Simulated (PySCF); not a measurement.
# AtO₂⁺: from structure and modes to constants

Computed with PBE0 in PySCF with At def2-TZVP with ECP60, O def2-TZVP; scalar-relativistic core potentials, no spin–orbit coupling; density-fitted integrals.

The singlet minimum has C2v symmetry. Masses (u): At 209.98713, O 15.99492.

```xyz
3
charge 1 multiplicity 1, angstrom
At    0.0000    0.0000   -0.1456
O     1.4697    0.0000    0.9692
O    -1.4697    0.0000    0.9692
```

Harmonic wavenumbers (cm⁻¹): 275.6 (a1, ×1), 852.7 (a1, ×1), 863.3 (b2, ×1).

(1) Find the principal moments of inertia and the rotational constants. What kind of rotor is it?

(2) What is the harmonic zero-point energy?

(3) Give the standard entropy (298.15 K, 1 bar) by its translational, rotational, vibrational and spin parts, and Cp.

## Answers

(1) About the centre of mass I = 34.5, 69.102, 103.6 u Å². With B = 16.8576/I this gives 0.4886, 0.244, 0.1627 cm⁻¹. The molecule is an asymmetric top with κ = -0.50.

(2) Half the sum of all 3 wavenumbers, 1992/2 = 996 cm⁻¹, which is 11.9 kJ/mol (1 cm⁻¹ = 0.0119627 kJ/mol).

(3) Sackur–Tetrode with M = 241.98 u gives 177.3; rotation with symmetry number 2 gives 94.4; vibration 7.9; spin R ln 1 = 0.0. The total is 279.6 J/(mol K), and Cp = 4 R + 11.9 = 45.1 J/(mol K).

This need not be the most stable arrangement of these atoms. No spin–orbit coupling is included, which matters more the heavier the element.

Time and hardware: the PySCF run behind this (3 atoms in its input) took 16 s of wall time on 4 threads (processor not recorded).
